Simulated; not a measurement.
Reactions of `CSB(O)Cl`.

Isolated molecules relaxed with PBE0-D4/def2-TZVP; ΔE leaves out vibrations. CCSD(T)/CBS is the MP2 limit (def2-TZVPP, def2-QZVPP) plus CCSD(T) − MP2 in def2-TZVPP, frozen cores. This one scheme is used for every species. Functionals use def2-TZVPP. Elements past krypton have def2 core potentials. For Br, In, Mg, Mo, Sn outer-core shells are correlated without core-valence functions, which leaves a few kJ/mol of doubt a bond. Scalar relativity is left out up to krypton. One conformer a species, not always the lowest.

```
                                                                                         reaction  CCSD(T)/CBS(def2) (kJ/mol)
                                            `CSB(O)Cl` + `CB[SiH2]Cl` → `OB(Cl)Cl` + `CB[SiH2]SC`                          27
                                                  `CSB(O)Cl` + `BOC(C)C` → `CC(C)OB(O)Cl` + `BSC`                         -16
                                                           `CSB(O)Cl` + `BS` → `BSB(O)Cl` + CH₃SH                          31
                            `CSB(O)Cl` + `[OH][SnH2][SiH2]Cl` → `CSB(Cl)Cl` + `O[SiH2][SnH2][OH]`                           ?
                                   `CSB(O)Cl` + `F[SiH]([SiH3])S` → `CSBCl` + `O[Si](F)([SiH3])S`                           8
                                                `CSB(O)Cl` + `BS[SiH3]` → `BSB(O)Cl` + `CS[SiH3]`                           ?
                                                          `CSB(O)Cl` + `NCN` → `CNCN` + `OB(S)Cl`                          22
`CSB(O)Cl` + `C[O][Mo]([OH])([F])([F])([F])[F]` → `CSB(O)F` + `C[O][Mo]([OH])([F])([F])([F])[Cl]`                         -39
                                        `CSB(O)Cl` + `[NH2][Mg][SH]` → `NB(O)Cl` + `C[S][Mg][SH]`                           ?
                                       `CSB(O)Cl` + `[OH][InH][Br]` → `C[O][InH][Br]` + `OB(S)Cl`                          48
```

(1) Fill in the missing values. (Estimate.)

Largest T1 diagnostic: 0.025, for `C[O][Mo]([OH])([F])([F])([F])[Cl]`.

Results:

(1) The calculation gave: `CSB(O)Cl` + `[OH][SnH2][SiH2]Cl` → `CSB(Cl)Cl` + `O[SiH2][SnH2][OH]`: +55.1 kJ/mol; `CSB(O)Cl` + `BS[SiH3]` → `BSB(O)Cl` + `CS[SiH3]`: +24.5 kJ/mol; `CSB(O)Cl` + `[NH2][Mg][SH]` → `NB(O)Cl` + `C[S][Mg][SH]`: -94.6 kJ/mol.

Wall-clock times of runs on species here (5 to 15 atoms): PBE0-D4/def2-TZVPP single point (29 runs), 0.35 to 9 s each on 2 to 4 threads, plus one NVIDIA H100 GPU for 3 of the runs; MP2/def2-QZVPP single point (25 runs), 5.5 to 52 s each on 2 to 4 threads, plus one NVIDIA H100 GPU for 3 of the runs; PBE0-D4/def2-TZVP relaxation (29 runs), 2.7 s to 1.9 min each on 2 to 4 threads, plus one NVIDIA H100 GPU for 3 of the runs; PBE0-D4/def2-TZVP vibrational analysis (24 runs), 7.5 s to 4.3 min each on 2 to 4 threads, plus one NVIDIA H100 GPU for 2 of the runs. They ran on various AMD EPYC, Arm Neoverse and Intel Xeon processors (where recorded). Some hosts and some GPUs were shared, and the program was a development build.
